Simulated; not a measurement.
Cn, 112 electrons, occupied as [Rn] 5f14 6d10 7s1 7p1 (a chosen configuration; the ground configuration is not known).

All-electron calculation, scalar-relativistic Kohn-Sham, exchange-only B88, spin-polarised, spherical densities, finite nucleus; open shells are filled with parallel spins first (spin-orbit coupling, left out, can overturn this in heavy ions); Fermi nuclear charge, rms radius 6.07 fm (estimated from 0.836 A^(1/3) + 0.57 fm). Program: a radial shooting solver on a logarithmic mesh with Libxc functionals.

Energy parts (eV):
total: -1276327.26
kinetic: 1689109.53
electron-nucleus: -3401569.00
Hartree: 454577.51
exchange: -18445.30

Orbitals (lengths in bohr, moments of r in powers of bohr; r(max) is where P^2 peaks):
orbital,occ.,eigenvalue (eV),<r>,r(max),<r^4>
1s up,1,-192161.8,0.009809,0.005270,6.222e-08
1s down,1,-192161.8,0.009809,0.005270,6.222e-08
2s up,1,-39113.87,0.04119,0.03430,7.571e-06
2s down,1,-39113.86,0.04119,0.03430,7.571e-06
2p up,3,-29392.24,0.04155,0.03185,9.211e-06
2p down,3,-29392.23,0.04155,0.03185,9.211e-06
3s up,1,-10476.52,0.1076,0.09934,0.0002699
3s down,1,-10476.51,0.1076,0.09934,0.0002699
3p up,3,-7883.102,0.1173,0.1079,0.0004014
3p down,3,-7883.093,0.1173,0.1079,0.0004014
3d up,5,-6306.626,0.1083,0.08950,0.0003245
3d down,5,-6306.619,0.1083,0.08950,0.0003245
4s up,1,-2986.302,0.2295,0.2203,0.005038
4s down,1,-2986.290,0.2295,0.2203,0.005038
4p up,3,-2147.262,0.2577,0.2467,0.008209
4p down,3,-2147.248,0.2577,0.2467,0.008209
4d up,5,-1547.589,0.2662,0.2496,0.01000
4d down,5,-1547.574,0.2662,0.2496,0.01000
4f up,7,-990.7441,0.2527,0.2103,0.009097
4f down,7,-990.7304,0.2527,0.2103,0.009097
5s up,1,-770.4602,0.4530,0.4390,0.07293
5s down,1,-770.4451,0.4530,0.4391,0.07292
5p up,3,-491.3453,0.5246,0.5033,0.1338
5p down,3,-491.3259,0.5246,0.5033,0.1338
5d up,5,-273.2812,0.5921,0.5537,0.2303
5d down,5,-273.2510,0.5921,0.5536,0.2303
5f up,7,-74.0256,0.7096,0.6126,0.5758
5f down,7,-73.9892,0.7095,0.6126,0.5746
6s up,1,-137.2435,0.9273,0.8714,1.286
6s down,1,-137.2113,0.9272,0.8715,1.285
6p up,3,-62.7950,1.167,1.061,3.403
6p down,3,-62.7116,1.165,1.061,3.359
6d up,5,-9.8146,1.747,1.394,23.44
6d down,5,-9.2322,1.711,1.384,20.96
7s up,1,-10.9694,2.432,2.064,71.10
7s down,0,-9.7525,2.398,2.040,67.52
7p up,1,-2.0360,4.337,3.305,923.2

The highest occupied level is 7p up at -2.036 eV. The configuration is held as typed, so some empty levels lie below it. Spin moment in Bohr magnetons: 2. The density falls to 0.001 e/bohr^3 at r = 4.67 bohr. The electron density at the nucleus is 4.056e+07 e/bohr^3 (large components only). The spin density at the nucleus is 1760 e/bohr^3 (1s 5, 2s 2, 3s 1, 4s -0, 5s 1, 6s 4, 7s 1748).

Timing: the calculation behind this took 0.42 s of wall time on one thread (processor not recorded).
